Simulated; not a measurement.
Reaction (redistribution): `N[CH2][ZnH]` + `FB1CO1` → `N[CH2][Zn][F]` + `B1CO1`

Isolated molecules relaxed with PBE0-D4/def2-TZVP; ΔE leaves out vibrations. CBS: MP2 limit from def2 TZ/QZ plus the TZ coupled-cluster correction, frozen cores. DFT in def2-TZVPP. B3LYP here is the variant with VWN-RPA as its local correlation; programs differ in this. Scalar relativity is left out up to krypton. One conformer a species, not always the lowest.

`N[CH2][ZnH]`:

Cartesian coordinates in Å:
```
N -0.810 0.838 -0.432
C -0.297 -0.452 0.040
Zn 1.502 -0.237 0.794
H -0.272 1.179 -1.218
H -1.767 0.755 -0.757
H -0.343 -1.261 -0.704
H -0.924 -0.780 0.878
H 2.911 -0.042 1.399
```

`FB1CO1`:

Z-matrix (Å, degrees):
```
C
B 1 1.500
O 1 1.531 2 51.8
H 1 1.086 2 122.6 3 -93.7
H 1 1.086 2 122.6 3 93.7
F 2 1.306 1 156.9 3 180.0
```

`N[CH2][Zn][F]`:

Cartesian coordinates in Å:
```
N 0.313 -0.308 1.182
C 0.407 -0.236 -0.273
Zn -0.884 1.018 -0.987
F -2.054 2.160 -1.628
H -0.555 -0.735 1.475
H 1.061 -0.878 1.563
H 1.384 0.180 -0.538
H 0.329 -1.201 -0.794
```

`B1CO1`:

```xyz
6

B     0.652    0.251   -0.517
C    -0.518   -0.307    0.258
O     0.385    0.825    0.649
H     1.442    0.380   -1.388
H    -0.422   -1.165    0.918
H    -1.539    0.016    0.080
```

```
 level  ΔE (eV)
r2SCAN     0.30
 B3LYP     0.29
```

Question: What does CCSD(T)/CBS give? (An estimate is asked.)

Answer: the program gave: +0.21 eV. The listed levels differ from it by 0.09, 0.08 eV.

Largest T1 diagnostic among the species: 0.016.

From PBE to PBE0 (25 % exact exchange), in def2-TZVPP and without D4, ΔE moves by +0.05 eV.

Wall times of runs on species here (6 to 8 atoms): PBE0-D4/def2-TZVPP single point (4 runs), 1.1 to 3.3 s each on 2 to 4 threads; CCSD(T)/def2-TZVPP single point (2 runs), 7.5 to 8 s each on 2 threads; PBE0-D4/def2-TZVP relaxation (4 runs), 10 to 21 s each on 2 to 4 threads; PBE0-D4/def2-TZVP vibrational analysis (3 runs), 24 s to 1.8 min each on 2 threads. They ran on various Arm Neoverse and Intel Xeon processors. The hosts were shared, and the program was a development build.
